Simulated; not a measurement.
Consider the substitution at a C–C bond: `CC(C)S[SiH3]` + `C[O][SnH]([SH])[Cl]` → `C[O][SnH]([Cl])[S]C` + `CCS[SiH3]`.

Isolated molecules relaxed with PBE0-D4/def2-TZVP; ΔE leaves out vibrations. CBS: MP2 limit from def2 TZ/QZ plus the TZ coupled-cluster correction, frozen cores. This one scheme is used for every species. Functionals use def2-TZVPP. Elements past krypton have def2 core potentials. For Sn outer-core shells are correlated without core-valence functions, which leaves a few kJ/mol of doubt a bond. Each species was taken in one conformer, which may not be the lowest.

Problem. Is it downhill or uphill in electronic energy at CCSD(T)/CBS, and by how much? (An estimate is asked.)

Solution. Computed: Uphill: ΔE = +5.4 kcal/mol.

Problem. What do these levels give: PBE-D4, ωB97X-V, B2PLYP, PBE, PBE0, MP2/def2-TZVPP, SCS-MP2/def2-TZVPP, CCSD/def2-TZVPP, HF/def2-QZVPP, SCS-MP2/def2-QZVPP, HF/CBS(def2), CCSD/CBS(def2)? (An estimate is asked.)

Solution. The calculation gave: PBE-D4 4.4, ωB97X-V 5.3, B2PLYP 4.7, PBE 4.0, PBE0 4.6, MP2/def2-TZVPP 6.3, SCS-MP2/def2-TZVPP 5.7, CCSD/def2-TZVPP 6.1, HF/def2-QZVPP 4.4, SCS-MP2/def2-QZVPP 5.3, HF/CBS(def2) 4.3, CCSD/CBS(def2) 5.4 kcal/mol.

Largest T1 diagnostic among the species: 0.013.

In def2-TZVPP, CCSD(T) changes the Hartree–Fock value by +1.7 kcal/mol (the triples alone add +0.1 kcal/mol) and MP2 changes it by +1.8 kcal/mol.

Wall-clock times of runs on species here (10 to 15 atoms): PBE0-D4/def2-TZVPP single point (4 runs), 1.9 to 7.5 s each on 2 to 4 threads, plus one NVIDIA H100 GPU for 2 of the runs; PBE0-D4/def2-TZVP vibrational analysis (2 runs), 2.4 to 6.6 min each on 2 to 4 threads. The processor was AMD EPYC 7R13 (where recorded). Some hosts and some GPUs were shared, and the program was a development build.
